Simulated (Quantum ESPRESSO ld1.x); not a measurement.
The numbers below are computed, except where a source is named.
Species: the mendelevium ion Md27+. Configuration: [Xe] 4f14 5d6. Level of theory: Dirac Kohn-Sham, relativistic LDA (MacDonald-Vosko exchange, VWN5 correlation), spin-unpolarised, spherical densities, point nucleus; open shells fill j = l - 1/2 first (ld1.x of Quantum ESPRESSO 7.5).

Radial electron density D(r) = 4 pi r^2 rho(r):

| r (bohr) | D(r) (e/bohr) |
|---|---|
| 0.001967 | 80.46 |
| 0.002254 | 91.23 |
| 0.002603 | 103.3 |
| 0.002982 | 114.9 |
| 0.003417 | 126.5 |
| 0.003914 | 137.6 |
| 0.004521 | 148.1 |
| 0.005179 | 156.3 |
| 0.005934 | 162.2 |
| 0.006798 | 165.3 |
| 0.007788 | 165.4 |
| 0.008995 | 162.3 |
| 0.01031 | 157.1 |
| 0.01181 | 150.9 |
| 0.01353 | 145.6 |
| 0.01562 | 142.9 |
| 0.0179 | 145.0 |
| 0.0205 | 152.6 |
| 0.02349 | 165.0 |
| 0.02691 | 179.5 |
| 0.03108 | 193.0 |
| 0.03561 | 199.3 |
| 0.0408 | 196.8 |
| 0.04674 | 186.2 |
| 0.05398 | 171.9 |
| 0.06185 | 163.4 |
| 0.07085 | 165.6 |
| 0.08118 | 178.1 |
| 0.093 | 192.5 |
| 0.1074 | 196.8 |
| 0.1231 | 183.1 |
| 0.141 | 157.4 |
| 0.1615 | 134.3 |
| 0.1865 | 127.5 |
| 0.2137 | 136.7 |
| 0.2448 | 146.2 |
| 0.2805 | 140.1 |
| 0.3214 | 115.9 |
| 0.3712 | 83.26 |
| 0.4252 | 60.20 |
| 0.4872 | 48.58 |
| 0.5582 | 42.40 |
| 0.6446 | 33.98 |
| 0.7385 | 22.93 |
| 0.8461 | 12.27 |
| 0.9694 | 5.048 |
| 1.111 | 1.551 |
| 1.283 | 0.3118 |
| 1.469 | 0.04700 |
| 1.684 | 0.004678 |
| 1.929 | 0.0002905 |

D(r) has 4 maxima, at r = 0.00731, 0.0368, 0.103, 0.251 bohr, and minima at 0.0157, 0.0644, 0.182 bohr, inside which lie 2.12, 10.74, 30.28 electrons.

Cost: the run behind this needed 0.84 s of wall time on one thread of Intel Xeon at 2.6 GHz. The host was shared with other jobs.
